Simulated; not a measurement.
Strength of the Ga–H bond: CH5GaO2 → CH4GaO2 + H

Species: CH5GaO2 `C[O][GaH][OH]`, singlet; CH4GaO2 `C[O][Ga][OH]`, doublet; H atom, doublet. 

Shapes, held fixed at every level: PBE0-D4/def2-TZVP. Flexible molecules stand in one conformer, not always the lowest. Programs: an electronic-structure code. Electronic energies: no zero-point or thermal term.

**Question.** Estimate ΔE of this reaction.

**Answer.** The highest level, CCSD(T)/def2-TZVPP, gives ΔE = +358.6 kJ/mol; the levels span +331.9 to +358.6. The column of differences is taken from that level and isn't an error. No measured value is set beside it here. Open shells run unrestricted unless RO is named. Relativity is left out for Ga unless named. Correlated rows may include outer-core shells of Ga, which these sets cover unevenly. Core time is wall time times threads, on shared x86 and Arm servers, and rough.

| level | kind | ΔE (kJ/mol) | less CCSD(T)/def2-TZVPP | core time (sum over the molecules) |
| --- | --- | --- | --- | --- |
| PBE-D4/def2-TZVPP | GGA | +331.9 | -26.7 | 11 s |
| r2SCAN-D4/def2-TZVPP | meta-GGA | +341.7 | -16.9 | 23 s |
| B3LYP-D4/def2-TZVPP | global hybrid | +347.6 | -11.0 | 20 s |
| PBE0-D4/def2-TZVPP | global hybrid | +340.6 | -18.0 | 15 s |
| B2PLYP/def2-TZVPP | double hybrid | +348.5 | -10.1 | 26 s |
| MP2/def2-TZVPP | perturbation theory | +347.8 | -10.8 | – |
| CCSD(T)/def2-TZVPP | coupled cluster or CI | +358.6 | 0.0 | 30 s |

Cost: 19 timed runs behind this (inputs of 8 to 12 atoms) took 2.4 s to 3.5 min of wall time each (median 5.5 s), on 2 to 4 threads of various AMD EPYC, Arm Neoverse and Intel Xeon processors, plus one NVIDIA H100 GPU for 3 of the runs. The hosts and some GPUs were shared, and the program was a development build.
